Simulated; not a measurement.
Species: the strontium ion Sr4+. Configuration: [Ar] 3d9.5 4s2 4p4 5p0.5 (fractional occupations, a model configuration).

Calculated with a radial shooting solver on a logarithmic mesh with Libxc functionals: Dirac Kohn-Sham, BLYP, spin-unpolarised, spherical densities, finite nucleus; open shells fill j = l - 1/2 first; Fermi nuclear charge, rms radius 4.224 fm.

Energy parts (eV):
total: -86345.873
kinetic: 88959.140
electron-nucleus: -206414.874
Hartree: 33927.372
exchange-correlation: -2817.512

Orbitals (lengths in bohr, moments of r in powers of bohr; r(max) is where P^2 peaks; r(90%) holds 90 % of the orbital's charge):
| orbital | occ. | eigenvalue (eV) | r(max) | <r^4> | r(90%) | small-component weight |
|---|---|---|---|---|---|---|
| 1s1/2 | 2 | -15997.50 | 0.02553 | 0.00001102 | 0.0701 | 1.91e-02 |
| 2s1/2 | 2 | -2220.804 | 0.1452 | 0.002118 | 0.266 | 3.84e-03 |
| 2p1/2 | 2 | -2027.163 | 0.1136 | 0.001433 | 0.241 | 3.83e-03 |
| 2p3/2 | 4 | -1958.698 | 0.1171 | 0.001572 | 0.247 | 3.73e-03 |
| 3s1/2 | 2 | -393.1313 | 0.4349 | 0.1184 | 0.726 | 9.79e-04 |
| 3p1/2 | 2 | -322.8090 | 0.4234 | 0.1281 | 0.741 | 9.28e-04 |
| 3p3/2 | 4 | -312.1550 | 0.4322 | 0.1387 | 0.756 | 9.00e-04 |
| 3d3/2 | 4 | -188.8247 | 0.3721 | 0.1678 | 0.789 | 7.88e-04 |
| 3d5/2 | 5.5 | -186.9411 | 0.3747 | 0.1723 | 0.794 | 7.80e-04 |
| 4s1/2 | 2 | -89.0841 | 1.147 | 4.945 | 1.84 | 2.14e-04 |
| 4p1/2 | 2 | -69.9870 | 1.234 | 7.354 | 2.04 | 1.81e-04 |
| 4p3/2 | 2 | -68.4760 | 1.256 | 7.860 | 2.07 | 1.77e-04 |
| 5p1/2 | 0.5 | -27.7529 | 2.980 | 170.7 | 4.45 | 5.34e-05 |
| 5p3/2 | 0 | -27.3959 | 3.021 | 178.9 | 4.51 | 5.25e-05 |

The highest occupied level is 5p1/2 at -27.753 eV. Summed over all electrons, <r^2> = 23.38 bohr^2, which gives a Langevin (diamagnetic) susceptibility term of -18.5 x 10^-6 cm^3/mol. The electron density at the nucleus is 6.103e+04 e/bohr^3.

The calculation behind this took 0.1 s of wall time on one thread (processor not recorded).
